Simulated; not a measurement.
`BB[SiH2]O` + NH₃ → `BBN` + silanol at 700 K and 1 bar (cleavage of the B–Si bond).

Computed with an electronic-structure code on PBE0-D4/def2-TZVP structures; ΔE is electronic, products minus reactants. CBS: MP2 limit from def2 TZ/QZ plus the TZ coupled-cluster correction, frozen cores. This one scheme is used for every species. One conformer a species, not always the lowest. Close contacts that the SMILES don't draw, and that count in the energies: H···B 1.34 Å in `BB[SiH2]O`.

```tsv
species	CCSD(T)/CBS energy (Eh)	H − E (kJ/mol)	S (J/(mol·K))
`BB[SiH2]O`	-417.43624	245.4	445.9
NH₃	-56.50880	116.9	226.5
`BBN`	-107.29684	211.1	354.6
`O[SiH3]`	-366.69042	144.6	321.7
```

H − E and S are ideal-gas, rigid-rotor, harmonic terms from PBE0-D4/def2-TZVP, for one conformer and one mirror image of each species. 1 Eh = 2625.50 kJ/mol, R = 8.31446 J/(mol·K).

Q: By hand: ΔE, ΔH, ΔS and ΔG.

A: ΔE = (-107.29684) + (-366.69042) − (-417.43624) − (-56.50880) = -0.04222 Eh = -110.8 kJ/mol. Δ(H − E) = 211.1 + 144.6 − 245.4 − 116.9 = -6.6, so ΔH = -117.4 kJ/mol. ΔS = 354.6 + 321.7 − 445.9 − 226.5 = 3.9 J/(mol·K). ΔG = -117.4 − 700 × (3.9)/1000 = -120.1 kJ/mol.

Q: By hand: the equilibrium constant, and the temperature at which ΔG would vanish if ΔH and ΔS stayed fixed.

A: log₁₀ K = −ΔG/(RT ln 10) = 9.0. ΔH and −TΔS have one sign here, so there is no such temperature.

The number of gas molecules stays the same, so ΔS is small and ΔH decides. A doubt of 5 kJ/mol in ΔE shifts log₁₀ K by 0.4 here. Other conformers and mirror images would add mixing entropy, several J/(mol·K) or more a flexible species. These are equilibria of isolated gas molecules and say nothing of rates. Largest T1 diagnostic: 0.013 (customary marks: 0.02 for closed shells, 0.045 for open ones).

ΔS is within the doubt of such terms, so its sign, and with it that verdict, could turn.

Wall times of runs on species here (4 to 10 atoms): PBE0-D4/def2-TZVP relaxation (4 runs), 2.4 to 35 s each; PBE0-D4/def2-TZVP vibrational analysis (4 runs), 7.5 s to 1.9 min each. They ran on 2 threads of various AMD EPYC and Arm Neoverse processors (where recorded). Some hosts were shared, and the program was a development build.
